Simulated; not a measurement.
C$_{3}$H$_{6}$FIn, SMILES `[CH3][InH]/[CH]=C\F`, 11 atoms. Charge 0, multiplicity 1. Correlated methods include outer-core shells of In, which these sets cover unevenly. In takes the def2 core potential. All runs use 4 threads of a server CPU on a shared host. Correlated methods freeze the cores.

How many basis functions does each run have, and how long does it take? RKS ωB97M-V/def2-SVP energy; RKS PBE0-D4/def2-SVP energy; RKS ωB97M-V/def2-QZVPP energy; RKS CAM-B3LYP-D4/def2-TZVPP energy; RKS PBE0-D4/def2-TZVPP energy; RKS PBE0-D4/def2-TZVP relaxation (34 steps); RKS B2PLYP (frozen core)/def2-TZVPP energy; RKS PBE0-D4/def2-TZVP frequencies; RKS revPBE-D4/def2-TZVPP energy; RHF-CCSD(T)/def2-TZVPP energy; direct RPA on PBE orbitals/def2-TZVPP energy; RKS PBE0-D4/def2-QZVPP energy. (Estimate.)

The program gave: Other jobs shared the machine, so times are rough.

```
                                level                    job  functions  wall time  peak host memory (GiB)
                 RKS PBE0-D4/def2-SVP                 energy        112      3.2 s                    0.27
             RKS revPBE-D4/def2-TZVPP                 energy        258      4.7 s                    0.33
               RKS PBE0-D4/def2-TZVPP                 energy        258        9 s                    0.66
                 RKS ωB97M-V/def2-SVP                 energy        112      9.5 s                    0.37
          RKS CAM-B3LYP-D4/def2-TZVPP                 energy        258       11 s                    0.76
  RKS B2PLYP (frozen core)/def2-TZVPP                 energy        258       17 s                    0.73
direct RPA on PBE orbitals/def2-TZVPP                 energy        258       17 s                    0.71
               RKS PBE0-D4/def2-QZVPP                 energy        490       21 s                     1.7
               RKS ωB97M-V/def2-QZVPP                 energy        490       43 s                     2.1
               RHF-CCSD(T)/def2-TZVPP                 energy        258    6.2 min                     6.8
                RKS PBE0-D4/def2-TZVP  relaxation (34 steps)        210    6.3 min                    0.62
                RKS PBE0-D4/def2-TZVP            frequencies        210    7.5 min                    0.63
```

Wall-clock times of runs on this molecule (11 atoms): PBE0-D4/def2-SVP single point, 1.2 s; CAM-B3LYP-D4/def2-TZVPP single point, 4.2 s; B3LYP-D4/def2-TZVPP single point, 6.5 s; CCSD(T)/def2-SVP single point, 11 s; wB97M-V/def2-QZVPP single point, 20 s; CCSD(T)/def2-TZVPP single point, 5.1 min. They ran on 4 threads of Arm Neoverse V1. The machines were shared, so the times are rough. The program was a development build.
